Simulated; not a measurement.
Reactions of C2H6AlN, SMILES `[CH3][AlH][CH]=N`.

Isolated molecules relaxed with PBE0-D4/def2-TZVP; ΔE leaves out vibrations. CBS: MP2 limit from def2 TZ/QZ plus the TZ coupled-cluster correction, frozen cores. This one scheme is used for every species. Functionals use def2-TZVPP. B3LYP here is the variant with VWN-RPA as its local correlation; programs differ in this. Elements past krypton have def2 core potentials. For Br, Ga, Hf, Se, Te outer-core shells are correlated without core-valence functions, which leaves a few kJ/mol of doubt a bond. Scalar relativity is left out up to krypton. Each species was taken in one conformer, which may not be the lowest. Close contacts that the SMILES don't draw, and that count in the energies: H···Al 1.94 Å in `B[Se][AlH][CH3]`.

```json
{"reaction": "`[CH3][AlH][CH]=N` + `FCS` → `[CH3][AlH][S]CF` + `C=N`", "CCSD(T)/CBS(def2) (eV)": "-1.31"}
{"reaction": "`[CH3][AlH][CH]=N` + `C[N](C)[Hf]([F])([F])[F]` → `CC[N](C)[Hf]([F])([F])[F]` + `N=[CH][AlH2]`", "CCSD(T)/CBS(def2) (eV)": "?"}
{"reaction": "`[CH3][AlH][CH]=N` + `BO` → `BOC=N` + `[CH3][AlH2]`", "CCSD(T)/CBS(def2) (eV)": "0.31"}
{"reaction": "`[CH3][AlH][CH]=N` + `NCS` → `N=CNCS` + `[CH3][AlH2]`", "CCSD(T)/CBS(def2) (eV)": "-0.38"}
{"reaction": "`[CH3][AlH][CH]=N` + HBr → `CBr` + `N=[CH][AlH2]`", "CCSD(T)/CBS(def2) (eV)": "0.66"}
{"reaction": "`[CH3][AlH][CH]=N` + `[CH3][GaH2]` → `[CH3][AlH][CH2][GaH2]` + `C=N`", "CCSD(T)/CBS(def2) (eV)": "?"}
{"reaction": "`[CH3][AlH][CH]=N` + `C#COC` → `C#CO[CH2][AlH][CH3]` + `C=N`", "CCSD(T)/CBS(def2) (eV)": "?"}
{"reaction": "`[CH3][AlH][CH]=N` + `O=C[Te][SiH3]` → `[CH3][AlH][Te][SiH3]` + `N=CC=O`", "CCSD(T)/CBS(def2) (eV)": "-1.48"}
{"reaction": "`[CH3][AlH][CH]=N` + `O[SiH3]` → `[CH3][AlH][O][SiH3]` + `C=N`", "CCSD(T)/CBS(def2) (eV)": "-1.83"}
{"reaction": "`[CH3][AlH][CH]=N` + `B[SeH]` → `B[Se][AlH][CH3]` + `C=N`", "CCSD(T)/CBS(def2) (eV)": "-1.44"}
```

Question: Fill in the missing values. (An estimate is asked.)

Answer: The calculation gave: `[CH3][AlH][CH]=N` + `C[N](C)[Hf]([F])([F])[F]` → `CC[N](C)[Hf]([F])([F])[F]` + `N=[CH][AlH2]`: +0.43 eV; `[CH3][AlH][CH]=N` + `[CH3][GaH2]` → `[CH3][AlH][CH2][GaH2]` + `C=N`: -0.36 eV; `[CH3][AlH][CH]=N` + `C#COC` → `C#CO[CH2][AlH][CH3]` + `C=N`: -0.26 eV.

Largest T1 diagnostic: 0.016, for `O=C[Te][SiH3]`.

Wall times of runs on species here (2 to 16 atoms): PBE0-D4/def2-TZVPP single point (25 runs), 0.5 to 6 s each on 2 to 4 threads, plus one NVIDIA H100 GPU for 2 of the runs; PBE0-D4/def2-TZVP relaxation (25 runs), 2.5 s to 1.8 min each on 2 to 4 threads, plus one NVIDIA H100 GPU for 3 of the runs; CCSD(T)/def2-TZVPP single point (25 runs), 0.89 s to 17 min each on 2 to 4 threads, plus one NVIDIA H100 GPU for 3 of the runs; PBE0-D4/def2-TZVP vibrational analysis (18 runs), 3.5 s to 3.6 min each on 2 threads, plus one NVIDIA H100 GPU for 3 of the runs. They ran on various AMD EPYC and Arm Neoverse processors (where recorded). Some hosts and some GPUs were shared, and the program was a development build.
